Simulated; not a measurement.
The numbers below are computed, except where a source is named.
Ionisation ladder of oxygen, from O I to O VIII. Each ion is in the ground configuration listed by NIST, and IE = E(next ion) - E(this ion), with E = 0 for the bare nucleus. Code: a radial shooting solver on a logarithmic mesh with Libxc functionals. Model: Dirac Kohn-Sham, BLYP, spin-unpolarised, spherical densities, finite nucleus; open shells fill j = l - 1/2 first; Fermi nuclear charge, rms radius 2.6991 fm.

| species | configuration | E (hartree) | IE, Delta-SCF (eV) | -e(HOMO) (eV) | HOMO | <r> HOMO (bohr) | IE, NIST (eV) | kind | error (eV) |
|---|---|---|---|---|---|---|---|---|---|
| O I | [He] 2s2 2p4 | -75.08136 | 16.408 | 9.006 | 2p3/2 | 1.27 | 13.618 | exp. | +2.790 |
| O II | [He] 2s2 2p3 | -74.47838 | 33.581 | 24.432 | 2p3/2 | 1.11 | 35.121 | exp. | -1.540 |
| O III | [He] 2s2 2p2 | -73.24428 | 53.966 | 43.305 | 2p1/2 | 1.00 | 54.936 | semi-emp. | -0.970 |
| O IV | [He] 2s2 2p1 | -71.26107 | 77.074 | 65.088 | 2p1/2 | 0.918 | 77.414 | exp. | -0.340 |
| O V | [He] 2s2 | -68.42866 | 114.30 | 102.69 | 2s1/2 | 0.931 | 113.90 | exp. | +0.4 |
| O VI | [He] 2s1 | -64.22825 | 137.43 | 125.95 | 2s1/2 | 0.895 | 138.12 | semi-emp. | -0.7 |
| O VII | [He] | -59.17777 | 750.21 | 693.08 | 1s1/2 | 0.197 | 739.33 | theory | +10.9 |
| O VIII | 1s1 | -31.60797 | 860.10 | 807.43 | 1s1/2 | 0.189 | 871.41 | theory | -11.3 |

Reference values: NIST Atomic Spectra Database (exp. = measured, semi-emp. = semi-empirical, theory = theoretical value adopted there). The ionisation energy per charge of the ion left behind rises most, in proportion, at O VII ([He]), from 22.905 to 107.17 eV. Against the entries that are not theoretical the mean signed error is +2.3 % and the largest +20.5 %. Spin polarisation and multiplet splitting are left out, so open shells lie too high by an amount that depends on their filling.

Beside tabulated values, note that spin-unpolarised runs miss the spin-polarisation part of the exchange energy of open shells.

Timing: 8 timed runs behind this took 0.02 to 3.7 s of wall time each (median 0.04 s), on one thread (processor not recorded).
